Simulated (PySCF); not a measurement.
## `F[C@H]1[C@@H](Br)[C@@H]1C(Cl)Cl`, C₄H₄BrCl₂F

Molfile (atoms numbered from 1):
```
C4H4BrCl2F
     RDKit          3D

 12 12  0  0  0  0  0  0  0  0999 V2000
   -0.8337   -1.8994   -1.2233 F   0  0  0  0  0  0  0  0  0  0  0  0
   -0.3646   -0.6545   -0.9893 C   0  0  1  0  0  0  0  0  0  0  0  0
   -1.2128    0.3182   -0.2309 C   0  0  1  0  0  0  0  0  0  0  0  0
   -2.9469   -0.1954    0.3971 Br  0  0  0  0  0  0  0  0  0  0  0  0
   -0.0038   -0.2980    0.4235 C   0  0  2  0  0  0  0  0  0  0  0  0
    1.2229    0.5083    0.7446 C   0  0  0  0  0  0  0  0  0  0  0  0
    2.6614   -0.5539    0.6950 Cl  0  0  0  0  0  0  0  0  0  0  0  0
    1.4525    1.8481   -0.4019 Cl  0  0  0  0  0  0  0  0  0  0  0  0
    0.2355   -0.3044   -1.8211 H   0  0  0  0  0  0  0  0  0  0  0  0
   -1.1867    1.3582   -0.5229 H   0  0  0  0  0  0  0  0  0  0  0  0
   -0.2010   -1.0723    1.1577 H   0  0  0  0  0  0  0  0  0  0  0  0
    1.1785    0.9445    1.7454 H   0  0  0  0  0  0  0  0  0  0  0  0
  1  2  1  0
  2  3  1  0
  3  4  1  0
  3  5  1  0
  5  6  1  0
  6  7  1  0
  6  8  1  0
  5  2  1  0
  2  9  1  6
  3 10  1  6
  5 11  1  1
  6 12  1  0
M  END
```

Theory: TDDFT CAM-B3LYP/def2-SVPD circular dichroism and optical rotation, one conformer, gas phase in PySCF. Geometry: GFN2-xTB.

The molecule is flexible and this is one conformer; a measurement averages over conformers. The calculation is non-relativistic, which matters for the atoms heavier than Zn.

What are the CIP labels of the stereocentres?

C2 R, C3 S, C5 S.

List the lowest 8 singlet excitations with oscillator and rotatory strengths.

Rotatory strengths R in 10⁻⁴⁰ esu² cm², velocity form and length form (origin at the centre of mass); f in length form.
```
state  E (eV)  λ (nm)      f  R (velocity)  R (length)                                    main
    1    5.82     213  0.002          -2.3        -1.7        HOMO→LUMO 0.77, HOMO→LUMO+1 0.13
    2    6.05     205  0.004          +2.3        +1.7    HOMO−1→LUMO 0.77, HOMO−1→LUMO+1 0.13
    3    7.02     177  0.008         -12.7       -11.2  HOMO−2→LUMO+1 0.16, HOMO−3→LUMO+1 0.15
    4    7.11     174  0.007          +0.3        -1.1    HOMO−2→LUMO+1 0.23, HOMO−2→LUMO 0.18
    5    7.32     169  0.035         +28.6       +27.6    HOMO−4→LUMO 0.15, HOMO−5→LUMO+1 0.15
    6    7.46     166  0.030         +11.6       +12.4    HOMO−5→LUMO 0.20, HOMO−3→LUMO+1 0.17
    7    7.53     165  0.006          -9.6        -8.8  HOMO−6→LUMO+1 0.19, HOMO−2→LUMO+2 0.14
    8    7.58     164  0.017          +6.1        +6.2      HOMO→LUMO+2 0.43, HOMO→LUMO+1 0.17
```

For state 4 the two forms differ in sign, so the sign of R isn't settled.

Among the states computed, the strongest CD band (largest |R|) is state 5. The largest dissymmetry factor in size, g = 4R/(D+G), with D and G the electric and magnetic dipole strengths, is -0.019 for state 7 (velocity form, f = 0.006), among bands with |R| over 0.5. The mirror image has the same energies and oscillator strengths and all R with the opposite sign.

The PySCF run behind this (12 atoms in its input) took 2.2 min on one thread of Arm Neoverse V2, with a peak memory of 1.2 GiB. The host was shared with other jobs.
